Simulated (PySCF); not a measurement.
From one molecule to another.

First species: FGe3H7.
Atom-mapped SMILES: `[F:1][GeH2:2][GeH2:3][GeH3:4]` (hydrogens: H5, H6 on Ge2; H7, H8 on Ge3; H9, H10, H11 on Ge4)

Second species: Cu(SMe2)Me, C₃H₉CuS (singlet state).
Geometry (PBE0-D3(BJ)/def2-SVP, Å), atoms numbered from 1 in this order:
```
atom  x, y, z in Å
Cu1   -0.352    0.675   -1.044
S2    -0.315    0.589    1.205
C3     1.425    0.259    1.568
C4    -1.041   -1.028    1.560
H5     1.804   -0.570    0.954
H6     1.549    0.036    2.637
H7     1.981    1.173    1.321
H8    -0.582   -1.810    0.939
H9    -0.926   -1.265    2.627
H10   -2.109   -0.957    1.317
C11   -0.360    0.706   -2.956
H12   -1.390    0.732   -3.353
H13    0.135   -0.181   -3.387
H14    0.163    1.597   -3.347
```

Levels: wB97X-D/def2-SVPD for dipole moment, HOMO energy, LUMO energy, HOMO–LUMO gap, static isotropic polarisability and electronic spatial extent ⟨r²⟩ about the centre of nuclear charge; TDDFT wB97X-D/def2-SVPD for lowest singlet excitation; TDA wB97X-D/def2-SVPD for lowest triplet excitation (Tamm–Dancoff); PBE0-D3(BJ)/def2-SVP for rotational constant A and rotational constant C. Geometries: PBE0-D3(BJ)/def2-SVP. Each structure is a single optimised conformer of the isolated species, non-relativistic unless stated; the electronic structure was computed with PySCF and density fitting.

Dipoles, sizes and rotational constants follow the conformer. The torsions of the flexible species, by atom-mapped SMILES:
- `[F:1][GeH2:2][GeH2:3][GeH3:4]`: F1–Ge2–Ge3–Ge4 13°

**Question.** Which of the two has the higher LUMO energy, and by how much?

**Answer.** The second: 1.31 eV against 0.77 eV, a difference of 0.54 eV.

**Question.** Which has the higher ⟨r²⟩?

**Answer.** The first: 1506 bohr² against 1022 bohr², a difference of 484 bohr².

**Question.** Which has the higher static isotropic polarisability?

**Answer.** The first: 100.2 au against 87.3 au, a difference of 12.9 au.

**Question.** Which has the higher rotational constant C?

**Answer.** The second: 1.233 GHz against 0.637 GHz, a difference of 0.596 GHz.

**Question.** Which of the two has the higher T1 energy, and by how much?

**Answer.** The first: 5.54 eV against 4.33 eV, a difference of 1.21 eV.

**Question.** Which of the two has the higher HOMO–LUMO gap, and by how much?

**Answer.** The first: 10.40 eV against 8.71 eV, a difference of 1.69 eV.

**Question.** Which has the higher S1 energy?

**Answer.** The first: 6.15 eV against 4.55 eV, a difference of 1.60 eV.

**Question.** Which of the two has the higher rotational constant A, and by how much?

**Answer.** The second: 5.692 GHz against 2.489 GHz, a difference of 3.203 GHz.

On the first: S1 lies 4.25 eV below the HOMO–LUMO gap; its leading configuration is HOMO→LUMO, weight 0.80. No computed singlet falls in the visible range (750 to 380 nm, 1.65 to 3.26 eV); S1 lies 2.89 eV above its blue end. Relativistic effects, spin–orbit coupling among them, are left out although an element past zinc is present.

On the second: No computed singlet falls in the visible range (750 to 380 nm, 1.65 to 3.26 eV); S1 lies 1.29 eV above its blue end. The principal polarisabilities are 73.5, 84.2 and 104.3 au; their mean is the isotropic value.

Wall times with 11 to 14 atoms in the input: TDDFT wB97X-D/def2-SVPD (2 runs), 55 s to 2.1 min each; PBE0-D3(BJ)/def2-SVP geometry optimisation (2 runs), 58 s to 4.8 min each. They ran on one thread of Arm Neoverse V2. Each time covers all that its run computed. The hosts were shared with other jobs.
